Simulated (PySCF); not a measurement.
## C₆ coefficients of unlike pairs at TPSSh

Calculated with PySCF 2.14 from the dipole response of each species, C₆(A,B) = (3/π) ∫ α_A(iu) α_B(iu) du, in atomic units, from isotropic polarisabilities. For ions this is the dispersion term alone; charge-induced terms of lower order in 1/R come first.

| species | configuration | basis | relativity | α (bohr³) | C₆ (like pair) |
| --- | --- | --- | --- | --- | --- |
| Rn(2+) | [Xe] 4f14 5d10 6s2 6p4 (3P) | aug-cc-pwCVTZ-PP with ECP60MDF (8s7p6d4f1g) | core potential | 15.41 | 132.9 |
| Sb(3+) | [Kr] 4d10 5s2 (1S) | def2-TZVPPD with the def2 core potential (28 electrons) (7s5p4d2f) | core potential | 10.85 | 51.78 |
| P+ | [Ne] 3s2 3p2 (3P) | def2-TZVPPD (6s5p4d1f) | none | 14.41 | 75.08 |

(1) Estimate C₆ for P+ with Rn(2+).

No spin-orbit coupling is included, so Rn(2+), close to jj coupling, stand for model states.

The other pairs:

```tsv
pair	C₆
P+, Sb(3+)	61.25
Sb(3+), Rn(2+)	82.58
```

## Answers

(1) The integral gives 97.07. The combination rule 2 C_A C_B / (C_A α_B/α_A + C_B α_A/α_B) gives 97.55 and the geometric mean 99.89.
